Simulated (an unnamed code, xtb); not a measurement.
Molecule: methylborane, CH$_{5}$B, net charge 0, singlet state. SMILES: BC

Atoms: B1, C2, H3, H4, H5, H6, H7. Bonds: B1-C2, B1-H3, B1-H4, C2-H5, C2-H6, C2-H7.

Optimised bond lengths (Å) and angles (degrees) at several levels: GFN1-xTB with xtb; HF/def2-TZVP with the unnamed code; PBE/def2-TZVP with the unnamed code; B3LYP-D3(BJ)/def2-TZVP with the unnamed code; PBE0/def2-TZVP with the unnamed code; wB97X-V/def2-TZVP with the unnamed code; MP2/def2-TZVP with the unnamed code.

```json
[
 {"coordinate": "B1-C2", "GFN1-xTB": "1.555", "HF/def2-TZVP": "1.567", "PBE/def2-TZVP": "1.551", "B3LYP-D3(BJ)/def2-TZVP": "1.551", "PBE0/def2-TZVP": "1.548", "wB97X-V/def2-TZVP": "1.558", "MP2/def2-TZVP": "1.556"},
 {"coordinate": "B1-H3", "GFN1-xTB": "1.187", "HF/def2-TZVP": "1.193", "PBE/def2-TZVP": "1.205", "B3LYP-D3(BJ)/def2-TZVP": "1.194", "PBE0/def2-TZVP": "1.199", "wB97X-V/def2-TZVP": "1.200", "MP2/def2-TZVP": "1.194"},
 {"coordinate": "C2-H5", "GFN1-xTB": "1.090", "HF/def2-TZVP": "1.084", "PBE/def2-TZVP": "1.099", "B3LYP-D3(BJ)/def2-TZVP": "1.091", "PBE0/def2-TZVP": "1.091", "wB97X-V/def2-TZVP": "1.093", "MP2/def2-TZVP": "1.089"},
 {"coordinate": "C2-H6", "GFN1-xTB": "1.095", "HF/def2-TZVP": "1.095", "PBE/def2-TZVP": "1.114", "B3LYP-D3(BJ)/def2-TZVP": "?", "PBE0/def2-TZVP": "1.105", "wB97X-V/def2-TZVP": "1.105", "MP2/def2-TZVP": "1.103"},
 {"coordinate": "C2-B1-H3", "GFN1-xTB": "120.8", "HF/def2-TZVP": "121.0", "PBE/def2-TZVP": "120.9", "B3LYP-D3(BJ)/def2-TZVP": "120.9", "PBE0/def2-TZVP": "120.9", "wB97X-V/def2-TZVP": "120.9", "MP2/def2-TZVP": "120.8"},
 {"coordinate": "H3-B1-H4", "GFN1-xTB": "118.4", "HF/def2-TZVP": "118.0", "PBE/def2-TZVP": "118.1", "B3LYP-D3(BJ)/def2-TZVP": "118.1", "PBE0/def2-TZVP": "118.0", "wB97X-V/def2-TZVP": "118.2", "MP2/def2-TZVP": "118.3"},
 {"coordinate": "B1-C2-H5", "GFN1-xTB": "113.5", "HF/def2-TZVP": "114.1", "PBE/def2-TZVP": "115.6", "B3LYP-D3(BJ)/def2-TZVP": "115.0", "PBE0/def2-TZVP": "115.2", "wB97X-V/def2-TZVP": "114.8", "MP2/def2-TZVP": "115.0"},
 {"coordinate": "B1-C2-H6", "GFN1-xTB": "106.9", "HF/def2-TZVP": "105.4", "PBE/def2-TZVP": "102.9", "B3LYP-D3(BJ)/def2-TZVP": "?", "PBE0/def2-TZVP": "103.4", "wB97X-V/def2-TZVP": "103.8", "MP2/def2-TZVP": "103.3"},
 {"coordinate": "H5-C2-H6", "GFN1-xTB": "106.6", "HF/def2-TZVP": "106.5", "PBE/def2-TZVP": "105.4", "B3LYP-D3(BJ)/def2-TZVP": "105.7", "PBE0/def2-TZVP": "105.7", "wB97X-V/def2-TZVP": "106.0", "MP2/def2-TZVP": "106.0"}
]
```

Q: Complete the blanks.

A: 
- C2-H6, B3LYP-D3(BJ)/def2-TZVP: 1.104
- B1-C2-H6, B3LYP-D3(BJ)/def2-TZVP: 104.0
